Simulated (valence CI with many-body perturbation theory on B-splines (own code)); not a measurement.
Valence orbitals of Rf83+

Calculated by relativistic CI+MBPT: three valence electrons over a frozen Dirac-Fock core [Ar], radial functions for each j: 7 s, 7 p, 8 d, 6 f, 4 g, 1 h, with the one-electron correlation potential Σ1 (screened to all orders), the two-electron term Σ2, the three-electron term Σ3, Breit, model QED; selected single and double excitations, second order for the rest, scaled by the run's own slope (own B-spline code, finite nucleus).

The last digits are not significant, and no measured levels were compared; by estimate large intervals hold to a few tenths of a per cent, small ones and those within an open d or f shell to about a per cent. Excitations out of the core, of the other parity, are not computed and may begin above about 369 eV (a cautious bound); beyond it only levels of the ground parity were kept, without lifetimes. Only levels of the ground parity were solved; by the run's estimate the other parity begins above the list, which can be wrong where configurations are misplaced.

These are the spectroscopic orbitals of the CI (the correlating ones are not listed), shaped by the core and the other valence electrons. h is the expectation value of the core's Dirac-Fock operator, without the valence repulsion; Σ1 is computed up to l = 3 at one energy for each symmetry, that of its lowest orbital but kept below the first core excitation, so for empty shells it is not the orbital's own correlation shift; Breit and QED include the response of the core.

| Orbital | h (hartree) | Σ1 (cm⁻¹) | Breit (cm⁻¹) | QED (cm⁻¹) | ⟨r⟩ (bohr) |
| --- | --- | --- | --- | --- | --- |
| 4s1/2 | -289.49 | -10480 | 69609 | 54520 | 0.2252 |
| 5s1/2 | -177.12 | -3926 | 32561 | 26438 | 0.3684 |
| 6s1/2 | -119.4 | -1954 | 17534 | 14684 | 0.5477 |
| 4p1/2 | -283.93 | -12642 | 110663 | 10904 | 0.2183 |
| 5p1/2 | -174.38 | -4625 | 52922 | 5341 | 0.3631 |
| 6p1/2 | -117.85 | -2305 | 28297 | 2983 | 0.5438 |
| 4p3/2 | -256.32 | -10215 | 49423 | 11841 | 0.2439 |
| 5p3/2 | -160.86 | -4029 | 24597 | 5978 | 0.3950 |
| 6p3/2 | -110.25 | -2061 | 16271 | 3405 | 0.5823 |
| 3d3/2 | -456.47 | -24665 | 117333 | -5222 | 0.1072 |
| 4d3/2 | -249.37 | -12784 | 46123 | -1122 | 0.2264 |
| 5d3/2 | -157.49 | -5029 | 22830 | -416 | 0.3803 |
| 3d5/2 | -442.52 | -18175 | 63648 | 1431 | 0.1124 |
| 4d5/2 | -243.81 | -11086 | 25246 | 1305 | 0.2328 |
| 5d5/2 | -154.68 | -4234 | 12463 | 780 | 0.3881 |
| 4f5/2 | -238 | -31075 | 9557 | -1818 | 0.2029 |
| 5f5/2 | -151.98 | -11720 | 4206 | -853 | 0.3603 |
| 4f7/2 | -235.82 | -20643 | 2596 | -480 | 0.2061 |
| 5f7/2 | -150.83 | -7936 | 1419 | -173 | 0.3639 |
| 5g7/2 | -149.29 |  | 965 | -318 | 0.3215 |
| 5g9/2 | -148.7 |  | 87.7 | 37.2 | 0.3236 |

Among the shells of the start configuration 3d3, Σ1 is largest in size for 3d3/2, where it is 0.025 % of h.

Lowest root of each symmetry, sizes in configuration state functions:

```json
{"J": "1/2", "Parity": "even", "Roots": "2", "Reference": "54", "Variational": "2149", "Second order": "218", "Change by selected CI (cm⁻¹)": "-7952", "Change by second order (cm⁻¹)": "0"}
{"J": "3/2", "Parity": "even", "Roots": "4", "Reference": "90", "Variational": "3850", "Second order": "2466", "Change by selected CI (cm⁻¹)": "-8507", "Change by second order (cm⁻¹)": "0"}
{"J": "5/2", "Parity": "even", "Roots": "4", "Reference": "102", "Variational": "4711", "Second order": "392", "Change by selected CI (cm⁻¹)": "-6151", "Change by second order (cm⁻¹)": "0"}
{"J": "7/2", "Parity": "even", "Roots": "3", "Reference": "89", "Variational": "4592", "Second order": "441", "Change by selected CI (cm⁻¹)": "-6993", "Change by second order (cm⁻¹)": "0"}
{"J": "9/2", "Parity": "even", "Roots": "2", "Reference": "68", "Variational": "3798", "Second order": "480", "Change by selected CI (cm⁻¹)": "-6530", "Change by second order (cm⁻¹)": "0"}
{"J": "11/2", "Parity": "even", "Roots": "1", "Reference": "37", "Variational": "2631", "Second order": "521", "Change by selected CI (cm⁻¹)": "-6252", "Change by second order (cm⁻¹)": "-1"}
```

The calculation behind this needed 12 s (wall time) on one thread of Intel Xeon at 2.3 GHz. The host was shared with other jobs.
